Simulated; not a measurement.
The numbers below are computed, except where a source is named.
W4+, configuration [Xe] 4f14 5d2 (the NIST ground configuration). Code: a radial shooting solver on a logarithmic mesh with Libxc functionals. Model: Dirac Kohn-Sham, BP86, spin-unpolarised, spherical densities, point nucleus; open shells fill j = l - 1/2 first.

Radial electron density D(r) = 4 pi r^2 rho(r):

```
   r/bohr * D(r) (the largest magnitude, 135, reaches the edge; | marks zero)
 0.002461 |           *
 0.002842 |             *
 0.003283 |                *
 0.003761 |                   *
 0.004343 |                      *
 0.005016 |                          *
 0.005793 |                             *
  0.00669 |                                 *
 0.007726 |                                    *
 0.008923 |                                       *
  0.01031 |                                         *
  0.01181 |                                          *
  0.01363 |                                          *
  0.01575 |                                         *
  0.01819 |                                       *
    0.021 |                                     *
  0.02426 |                                     *
  0.02801 |                                      *
  0.03235 |                                        *
  0.03706 |                                            *
   0.0428 |                                                 *
  0.04943 |                                                     *
  0.05709 |                                                      *
  0.06593 |                                                    *
  0.07614 |                                                *
  0.08794 |                                           *
   0.1016 |                                          *
   0.1164 |                                           *
   0.1344 |                                               *
   0.1552 |                                                 *
   0.1792 |                                               *
    0.207 |                                        *
    0.239 |                               *
   0.2761 |                         *
   0.3188 |                         *
   0.3653 |                            *
   0.4218 |                              *
   0.4872 |                           *
   0.5626 |                      *
   0.6498 |               *
   0.7504 |           *
   0.8667 |        *
    1.001 |      *
    1.147 |     *
    1.324 |   *
    1.529 |  *
    1.766 | *
     2.04 |*
    2.356 *
    2.721 *
    3.142 *
      3.6 *
    4.157 *
    4.801 *
    5.545 *
```

D(r) has 4 maxima, at r = 0.0126, 0.0566, 0.156, 0.418 bohr, and minima at 0.0245, 0.102, 0.294 bohr, inside which lie 2.03, 11.09, 29.84 electrons.

The calculation behind this took 0.19 s of wall time on one thread (processor not recorded).
